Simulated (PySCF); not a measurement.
## Ra⁷²⁺ (radium, charge +72): LDA calculation

Configuration: [Ne] 3s2 3p4, high-spin 3P determinant. Computed with PySCF 2.14 in an even-tempered Gaussian basis (17 s from 23 bohr⁻², ratio 2.5; 13 p from 30 bohr⁻², ratio 2.5; 4 d from 120 bohr⁻², ratio 2.7; 4 f from 180 bohr⁻², ratio 2.7), with scalar relativity by spin-free X2C-1e.

| Item | Value |
| --- | --- |
| Total energy | -18526.26 hartree |
| One-electron energy | -19962.33 hartree |
| Hartree (Coulomb) energy | 1641.00 hartree |
| Exchange-correlation energy | -204.93 hartree |
| ⟨S²⟩ | 2.0000 |
| ⟨L²⟩ | 2.000 |
| Sum of ⟨r⟩ | 1.360 bohr |
| Sum of ⟨r²⟩ | 0.1825 bohr² |
| Traceless quadrupole moment −½Σ⟨3z² − r²⟩ along its main axis | -0.0100 e·bohr² |

```json
{"shell": "1s α", "electrons": "1", "mean orbital energy (eV)": "-109991.7", "spread (eV)": "0", "rms radius, mean of both spins (bohr)": "0.0164"}
{"shell": "1s β", "electrons": "1", "mean orbital energy (eV)": "-109981.1", "spread (eV)": "0", "rms radius, mean of both spins (bohr)": "0.0164"}
{"shell": "2s α", "electrons": "1", "mean orbital energy (eV)": "-25181.8", "spread (eV)": "0", "rms radius, mean of both spins (bohr)": "0.0655"}
{"shell": "2s β", "electrons": "1", "mean orbital energy (eV)": "-25173.1", "spread (eV)": "0", "rms radius, mean of both spins (bohr)": "0.0655"}
{"shell": "2p α", "electrons": "3", "mean orbital energy (eV)": "-22341.8", "spread (eV)": "13.637", "rms radius, mean of both spins (bohr)": "0.0609"}
{"shell": "2p β", "electrons": "3", "mean orbital energy (eV)": "-22330.8", "spread (eV)": "6.773", "rms radius, mean of both spins (bohr)": "0.0609"}
{"shell": "3s α", "electrons": "1", "mean orbital energy (eV)": "-10051.7", "spread (eV)": "0", "rms radius, mean of both spins (bohr)": "0.158"}
{"shell": "3s β", "electrons": "1", "mean orbital energy (eV)": "-10025.7", "spread (eV)": "0", "rms radius, mean of both spins (bohr)": "0.158"}
{"shell": "3p α", "electrons": "3", "mean orbital energy (eV)": "-9229.5", "spread (eV)": "19.092", "rms radius, mean of both spins (bohr)": "0.159"}
{"shell": "3p β", "electrons": "1", "mean orbital energy (eV)": "-9202.5", "spread (eV)": "0", "rms radius, mean of both spins (bohr)": "0.159"}
```

Spin-orbit coupling is strong in this species (close to jj coupling), so the high-spin LS determinant is a model state, not a physical level.

Densities and radii are taken from the X2C orbitals without a picture-change correction, which distorts them close to the nucleus.
